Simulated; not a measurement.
Reactions of `B[Se]CF`.

Program: an electronic-structure code. Geometries: PBE0-D4/def2-TZVP. ΔE: electronic, gas phase. CCSD(T)/CBS is the MP2 limit (def2-TZVPP, def2-QZVPP) plus CCSD(T) − MP2 in def2-TZVPP, frozen cores. This one scheme is used for every species, atoms too. Functionals use def2-TZVPP. B3LYP here is the variant with VWN-RPA as its local correlation; programs differ in this. Open shells (•) are unrestricted, without spin–orbit coupling. Spin–orbit coupling would lower the free atoms: a little for B, C, F; clearly for Se. For Ge, Se outer-core shells are correlated without core-valence functions, so the limit isn't a true one: a few kJ/mol of doubt a bond, and 10 to 20 or more in all where bonds break to atoms. Scalar relativity is left out up to krypton. One conformer a species, not always the lowest. Close contacts that the SMILES don't draw, and that count in the energies: Al···F 2.01 Å in `FC[Se][AlH2]`.

```csv
reaction,CCSD(T)/CBS(def2) (kJ/mol)
`B[Se]CF` + `C[O][GeH2][AlH2]` → `[BH2][GeH2][O]C` + `FC[Se][AlH2]`,?
`B[Se]CF` + H₂ → `B[SeH]` + fluoromethane,-61
`B[Se]CF` + H₂ → `B[Se]C` + H–F,-120
`B[Se]CF` → `[CH]F` + `B[SeH]`,358
`B[Se]CF` + `[AlH3]` → `FC[Se][AlH2]` + BH₃,?
`B[Se]CF` + `C[SiH3]` → `B[Se][SiH2]C` + fluoromethane,-105
`B[Se]CF` + SiH₄ → `FC[Se][SiH3]` + BH₃,44
`B[Se]CF` → B• + C• + F• + 4 H• + Se•,2740
`B[Se]CF` + CH₃OH → `OC[Se]CF` + BH₃,123
`B[Se]CF` + ethanol → `B[Se]C(C)O` + fluoromethane,?
```

(1) Fill in the missing values. (Estimate.)

Largest T1 diagnostic: 0.018, for `[CH]F`.

Results:

(1) The calculation gave: `B[Se]CF` + `C[O][GeH2][AlH2]` → `[BH2][GeH2][O]C` + `FC[Se][AlH2]`: -7.6 kJ/mol; `B[Se]CF` + `[AlH3]` → `FC[Se][AlH2]` + BH₃: -34.0 kJ/mol; `B[Se]CF` + ethanol → `B[Se]C(C)O` + fluoromethane: -18.7 kJ/mol.

Wall times of runs on species here (2 to 12 atoms): PBE0-D4/def2-TZVPP single point (20 runs), 0.05 to 4.1 s each; MP2/def2-QZVPP single point (9 runs), 15 to 34 s each. They ran on 2 to 4 threads of various AMD EPYC, Arm Neoverse and Intel Xeon processors (where recorded). Some hosts were shared with other jobs. The program was a development build.
